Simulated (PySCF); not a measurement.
WCpCl(CO)3, C8H5ClO3W (singlet state).
Bonds: W1–C2, W1–C3, W1–C4, W1–C5, W1–C6, W1–Cl12, W1–C13, W1–C15, W1–C17, C2–C3, C2–C6, C3–C4, C4–C5, C5–C6, C13–O14, C15–O16, C17–O18. Hydrogens: H7 on C2; H8 on C3; H9 on C4; H10 on C5; H11 on C6.

Method: PySCF, PBE0-D3(BJ)/def2-SVP geometry optimisation, gas phase, def2 core potentials past Kr.

(1) How far are the bound atoms from W1?

(2) List the angles at W1, the widest 15.

(3) Describe the arrangement about W1 in numbers.

(4) What are the other bond lengths?

(5) Give some angles away from the centre.

(6) What are the rotational constants (commonest isotopes, rigid rotor)?

## Answers

(1) 9 atoms: C15 1.997 Å, C17 2.013 Å, C13 2.017 Å, C6 2.299 Å, C2 2.301 Å, C5 2.364 Å, C3 2.373 Å, C4 2.408 Å, Cl12 2.489 Å. The nearest atom not counted as bound is H11, at 3.02 Å (others tie with it).

(2) 
| angle | degrees | distance of the outer atoms (Å) |
| --- | --- | --- |
| C3–W1–C17 | 154.6 | 4.28 |
| C5–W1–C13 | 154.0 | 4.27 |
| C4–W1–C15 | 142.9 | 4.18 |
| C6–W1–C13 | 140.8 | 4.07 |
| C2–W1–C17 | 139.8 | 4.05 |
| Cl12–W1–C15 | 137.1 | 4.18 |
| C2–W1–Cl12 | 133.9 | 4.41 |
| C6–W1–Cl12 | 133.0 | 4.39 |
| C4–W1–C17 | 121.0 | 3.85 |
| C4–W1–C13 | 120.0 | 3.84 |
| C5–W1–C15 | 119.2 | 3.77 |
| C3–W1–C15 | 118.6 | 3.76 |
| C13–W1–C17 | 106.2 | 3.22 |
| C2–W1–C13 | 106.1 | 3.45 |
| C6–W1–C17 | 105.4 | 3.43 |

(3) Angles from 34.5° to 154.6°. Some of the bound atoms are bonded to each other. The W–C distances aren't all alike: 1.997 to 2.408 Å.

(4) C2–C3, C2–C6, C5–C6 1.430 Å; C3–C4, C4–C5 1.418 Å; C13–O14, C17–O18 1.144 Å; C15–O16 1.150 Å. (A selection.)

(5) W1–C2–C3 75.0°, W1–C2–C6 71.8°, C3–C2–C6 107.9°, W1–C3–C2 69.5°, W1–C3–C4 74.1°, C3–C4–C5 109.2°, W1–C13–O14 177.0°, W1–C15–O16 179.5°.

(6) A = 671.8, B = 636.7, C = 569.9 MHz: an asymmetric top.

Charge 0, singlet. Whether it is a minimum is left open (no frequencies).

Time and hardware: the PBE0-D3(BJ)/def2-SVP geometry optimisation behind this (18 atoms in its input) took 6.2 min (wall time) on 2 threads of AMD EPYC 9R45, with a peak memory of 1.4 GiB. The host was shared with other jobs, which can slow a run.
